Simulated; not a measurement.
Reactions of C$_{2}$H$_{8}$OSSi, SMILES `[SiH3]COCS`.

Computed with an electronic-structure code on PBE0-D4/def2-TZVP structures; ΔE is electronic, products minus reactants. CCSD(T)/CBS adds triple-zeta CCSD(T) − MP2 to the extrapolated MP2 energy (def2 sets, frozen cores). This one scheme is used for every species. DFT in def2-TZVPP. For Sc outer-core shells are correlated without core-valence functions, which leaves a few kJ/mol of doubt a bond. Scalar relativity is left out up to krypton. One conformer a species, not always the lowest.

| reaction | r2SCAN-D4 (kJ/mol) | CCSD(T)/CBS(def2) (kJ/mol) |
| --- | --- | --- |
| `[SiH3]COCS` + H–F → `FCOCS` + SiH₄ | 32 | 45 |
| `[SiH3]COCS` → `CSC[SiH2]O` | -218 | -225 |
| `[SiH3]COCS` + `[NH2][Sc]([NH2])[OH]` → `[NH2][Sc]([NH2])[O][SiH3]` + `COCS` | -129 | -130 |
| `[SiH3]COCS` → `[SiH3]OCCS` | -133 | -142 |
| `[SiH3]COCS` + `CBP` → `CB(P)C[SiH3]` + `OCS` | -100 | -104 |
| `[SiH3]COCS` + `NC(N)(F)S` → `NC(N)([SiH3])S` + `FCOCS` | 35 | 30 |

Largest T1 diagnostic: 0.015, for `[NH2][Sc]([NH2])[OH]`.

Wall-clock times of runs on species here: PBE0-D4/def2-TZVP vibrational analysis (12 runs), 1.2 s to 4.7 min each. They ran on 2 to 4 threads of various Arm Neoverse and Intel Xeon processors (where recorded). Some shared hosts; development build.
